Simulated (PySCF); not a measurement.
# Calculated NMR parameters of C=Nc1cccc(C#CC)c1

| Quantity | Value |
| --- | --- |
| Formula | C10H9N |
| SMILES | C=Nc1cccc(C#CC)c1 |
| Point group of the computed structure | C1 |
| Degrees of unsaturation | 7 |
| Carbon signals | 10 |
| Proton signals | 7 |

Bonds (- single, = double, # triple, : aromatic): C1=N2, N2-C3, C3:C4, C4:C5, C5:C6, C6:C7, C7-C8, C8#C9, C9-C10, C7:C11, C11:C3. C1 carries H12, H13; C4 carries H14; C5 carries H15; C6 carries H16; C10 carries H17, H18, H19; C11 carries H20. H12 is cis to C3; H13 is trans to C3.

[PySCF: geometry: GFN2-xTB; PBE0/pcSseg-1 with gauge-including orbitals; equivalent nuclei averaged; non-relativistic Hamiltonian; no solvent model; one computed conformer]

References, each an isolated molecule treated in the same way: TMS for ¹H and ¹³C; NH3 for ¹⁵N.

| carbon | δC, type | δH (multiplicity) | HMBC from (2–3 bonds) | span of the C tensor (ppm) |
| --- | --- | --- | --- | --- |
| C1 | 154.5, CH2 | H12 7.73 (d); H13 7.41 (d) | – | 180 |
| C3 | 157.2, C | – | H12, H15, H13, H14, H20 | 198 |
| C4 | 129.3, CH | 7.39 (d) | H15, H16, H20 | 205 |
| C5 | 134.2, CH | 7.60 (m) | H16, H14 | 234 |
| C6 | 135.7, CH | 7.56 (m) | H15, H14, H20 | 224 |
| C7 | 129.9, C | – | H15, H16, H20 | 214 |
| C8 | 87.3, C | – | H16, H20, H17/H18/H19 | 278 |
| C9 | 96.0, C | – | H17/H18/H19 | 202 |
| C10 | 5.8, CH3 | 2.29 (s) | – | 21 |
| C11 | 124.5, CH | 6.97 (s) | H16, H14 | 185 |

Other nuclei:
| atoms | nucleus | environment | δ (ppm) | σ (ppm) |
| --- | --- | --- | --- | --- |
| N2 | ¹⁵N | imine nitrogen | 412.2 | -144.5 |

- Carbon types of the structure: 4 × C, 4 × CH, 1 × CH2, 1 × CH3, which accounts for all hydrogens.
- δC 157.2: aromatic carbon bearing nitrogen; σ withdrawal by the attached heteroatom moves it downfield of the ring CH carbons.
- δC 154.5: C=N carbon.
- δC 135.7, 134.2, 129.3, 124.5: aromatic CH.
- δC 129.9: substituted aromatic carbon.
- δC 96.0, 87.3: alkyne carbon; sp carbons lie upfield of alkene carbons because the cylindrical π system leaves one tensor component strongly shielded.

Shifts are as computed. Against solution values, carbons near 30 ppm lie about +3 ppm off and those near 130 ppm about +5 ppm. Of 1211 compounds with measured shifts, 218 miss one by over three times the rms of a fit or turn the order of signals round; such compounds aren't used in these exercises. Experimental scales use liquid or dissolved standards, which lie at an offset from isolated NH3 (liquid NH3: subtract about 20 ppm). Unscaled 15N shifts of sp2 nitrogen come out 20 to 40 ppm too high even then. No couplings were computed; multiplicities are counted from neighbouring protons, with m where these are inequivalent, close in shift, in a saturated or five-membered ring or joined by F or P, and br s for small geminal =CH2 splittings.

Cost: the PBE0/pcSseg-1 NMR shielding run behind this (20 atoms in its input) took 46 s of wall time on one thread (processor not recorded).
